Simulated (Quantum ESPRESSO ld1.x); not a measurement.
Values are calculated unless marked as measured or tabulated.
The protactinium ion Pa34+, 57 electrons, occupied as [Kr] 4d10 4f11.

Code: ld1.x of Quantum ESPRESSO 7.5. Model: Dirac Kohn-Sham, LDA (Slater exchange, Gunnarsson-Lundqvist correlation), spin-unpolarised, spherical densities, point nucleus; open shells fill j = l - 1/2 first.

Energy parts (eV):
part                    energy
total                  -726671
kinetic                 888872
electron-nucleus      -1808410
Hartree                 204073
exchange-correlation    -11207

Orbitals (lengths in bohr, moments of r in powers of bohr; <r^-3> diverges for s and p1/2; r(90%) holds 90 % of the orbital's charge):
orbital  occ.  eigenvalue (eV)  <r^-3>      <r>       <r^4>  r(90%)
1s1/2       2          -113857       -  0.01387   2.074e-07  0.0257
2s1/2       2         -22092.9       -  0.05746  0.00002828  0.0908
2p1/2       2         -21341.0       -  0.04659  0.00001624  0.0788
2p3/2       4         -17713.8   33970  0.05668  0.00003012  0.0921
3s1/2       2         -6375.10       -   0.1493   0.0009989   0.220
3p1/2       2         -6034.51       -   0.1403   0.0008480   0.212
3p3/2       4         -5197.06    8430   0.1583    0.001326   0.237
3d3/2       4         -4657.09    1500   0.1365   0.0008383   0.212
3d5/2       6         -4485.72    1162   0.1419   0.0009531   0.219
4s1/2       2         -2378.91       -   0.3195     0.01885   0.456
4p1/2       2         -2225.68       -   0.3170     0.01894   0.458
4p3/2       4         -1995.85    2358   0.3499     0.02763   0.503
4d3/2       4         -1751.67   400.4   0.3431     0.02746   0.505
4d5/2       6         -1707.71   303.7   0.3525     0.03033   0.518
4f5/2       6         -1391.03   77.81   0.3319     0.02668   0.505
4f7/2       5         -1378.89   73.23   0.3361     0.02786   0.510
5s1/2       0         -1196.18       -   0.5980      0.2143   0.832
5p1/2       0         -1128.62       -   0.6074      0.2317   0.850
5p3/2       0         -1048.97   845.2   0.6528      0.3074   0.911
5d3/2       0         -942.185   141.8   0.6708      0.3538   0.947
5d5/2       0         -926.610   108.8   0.6828      0.3792   0.963
5f5/2       0         -796.766   27.24   0.7034      0.4500    1.01
5f7/2       0         -792.455   25.79   0.7082      0.4616    1.02

The highest occupied level is 4f7/2 at -1378.9 eV. The density falls to 0.001 e/bohr^3 at r = 1.08 bohr. Summed over all electrons, <r^2> = 4.291 bohr^2, which gives a Langevin (diamagnetic) susceptibility term of -3.4 x 10^-6 cm^3/mol. For comparison, the ionisation energy in NIST's Atomic Spectra Database is 1370 eV (theoretical). In exact Kohn-Sham theory the highest level is minus the ionisation energy, but local and semilocal functionals leave it too shallow, through self-interaction and a potential that decays too fast; potentials with the right tail come closer.

Beside tabulated values, note that spin-unpolarised runs miss the spin-polarisation part of the exchange energy of open shells.

Time and hardware: the run behind this needed 1.6 s of wall time on one thread (processor not recorded).
